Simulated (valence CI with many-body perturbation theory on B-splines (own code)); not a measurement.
Values are calculated unless marked as measured or tabulated.
## Ds79+: what the settings do

Level of theory: configuration interaction combined with many-body perturbation theory (CI+MBPT): three valence electrons over a frozen Dirac-Fock core [Ar] 3d10, a basis of 6 s, 6 p, 5 d, 3 f, 1 g functions for each j, with the one-electron correlation potential Σ1 (screened to all orders), the two-electron term Σ2, the three-electron term Σ3, Breit, model QED; selected single and double excitations, second order for the rest, scaled by the run's own slope (own B-spline code, finite nucleus).

No measured spectrum was set against this ion. As an estimate, large intervals hold to a few tenths of a per cent, small ones and those within an open d or f shell to about a per cent.

The reference run has the lowest level (4s^2 4p1/2) J=1/2 and an ionisation energy of 7350.96 eV. Its largest variational space holds 2811 state functions.

Levels are named by their leading jj configuration (3d3/2^4 stands for four electrons in 3d with j = 3/2), which in mixed levels can hold well under half, so a name can repeat and another be missing. Letters in brackets count levels of one name in rising energy.

Changed runs:
A. hole-hole ladder in Σ2 on → off
B. scale of Σ1 1 → 0; scale of Σ2 1 → 0; three-electron term on → off
C. shift of the energy in Σ1 (hartree) 0 → -56.033
D. correlating orbitals by l 3 3 3 2 1 → 2 2 1 1 0; natural orbitals for correlation on → off (bad on purpose)

Excitation energies of the reference run in cm⁻¹, and shifts in cm⁻¹:

| Level | Reference | A | B | C | D |
| --- | --- | --- | --- | --- | --- |
| (4s 4p1/2^2) J=1/2 | 1654210 | +36 | +3180 | +360 | -247 |
| (4s^2 4p3/2) J=3/2 | 6987280 | -69 | -9975 | -679 | -712 |
| (4s 4p1/2 4p3/2) J=3/2 [a] | 8431090 | -176 | -12570 | -318 | -1510 |
| (4s 4p1/2 4p3/2) J=5/2 | 8559050 | -110 | -9201 | -321 | -1142 |
| (4s 4p1/2 4p3/2) J=3/2 [b] | 8713590 | -60 | -4277 | -321 | -833 |
| (4s 4p1/2 4p3/2) J=1/2 | 8738970 | -35 | -891 | -325 | -803 |
| (4s^2 4d3/2) J=3/2 | 9410590 | -36 | +3272 | -298 | -111 |
| (4p1/2^2 4p3/2) J=3/2 | 10360400 | +12 | -148 | +34 | -1406 |
| (4s^2 4d5/2) J=5/2 | 10660200 | -72 | -1378 | -700 | -384 |
| (4s 4p1/2 4d3/2) J=3/2 [a] | 10729400 | -188 | -6542 | +71 | -1532 |
| (4s 4p1/2 4d3/2) J=5/2 | 10855200 | -126 | -3882 | +69 | -1065 |
| (4s 4p1/2 4d3/2) J=1/2 | 11039100 | -61 | +5058 | +63 | -430 |
| Ionisation energy (eV) | 7350.96 | -0.03 | -3.04 | -0.45 | -0.32 |

Timing: 5 timed runs behind this took 33 to 37 s of wall time each (median 36 s), on one thread of Arm Neoverse N1. The hosts were shared, so the times are rough.
